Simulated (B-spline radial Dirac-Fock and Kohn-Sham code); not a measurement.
**Auger decay of the 4f5/2 hole in At²⁺**

System: astatine as At²⁺, [Xe] 4f14 5d10 6s2 6p3.

The run's input, task.json:

```json
{"items": [{
  "Z": 85,
  "q": 2,
  "cfg": [[1, 0, 2], [2, 0, 2], [2, 1, 6], [3, 0, 2], [3, 1, 6], [3, 2, 10], [4, 0, 2], [4, 1, 6], [4, 2, 10], [4, 3, 14], [5, 0, 2], [5, 1, 6], [5, 2, 10], [6, 0, 2], [6, 1, 3]],
  "A": 210,
  "rrms": 5.5391,
  "do": ["binding", "quiet", "decay"],
  "holes": ["K", "L1", "L2", "L3", "M1", "M2", "M3", "M4", "M5", "N1", "N2", "N3", "N4", "N5", "N6", "N7"]
}]}
```

Command: `python xray_run.py task.json out`

Model: independent-particle rates on relativistic LDA orbitals of the hole state (multipoles up to L = 3, Coulomb Auger matrix elements, transition energies from Dirac-Fock). Program: a radial atomic solver. Kinetic energies are configuration averages from the vacuum level; the two-hole energies are estimated from single-hole states.

| transition | kinetic energy (eV) | width (meV) | share (%) |
| --- | --- | --- | --- |
| N6-O3O4 | 2.90 | 23.5 | 17.0 |
| N6-O2P1 | – | 5.46 | 3.9 |
| N6-O3O5 | 8.02 | 7.40 | 5.3 |
| N6-O3P1 | 33.94 | 2.21 | 1.6 |
| N6-O4O4 | 80.63 | 32.6 | 23.5 |
| N6-O4O5 | 84.48 | 46.6 | 33.7 |
| N6-O5O5 | 88.72 | 4.05 | 2.9 |
| N6-O4P1 | 110.9 | 2.46 | 1.8 |
| N6-O4P2 | 124.4 | 2.89 | 2.1 |
| N6-O4P3 | 128.6 | 2.33 | 1.7 |

A dash stands for an energy that rests on an unreliable hole state.

Channels within a few eV of threshold rest on estimated energies and may be closed in reality. The listed channels hold 94 % of the non-radiative rate. Summed by principal shells, of 0.138 eV in all: NOO 82.5 %, NOP 17.3 %.

Values without a named source are computed, but for edge energies of neutral atoms, which are taken from tables.
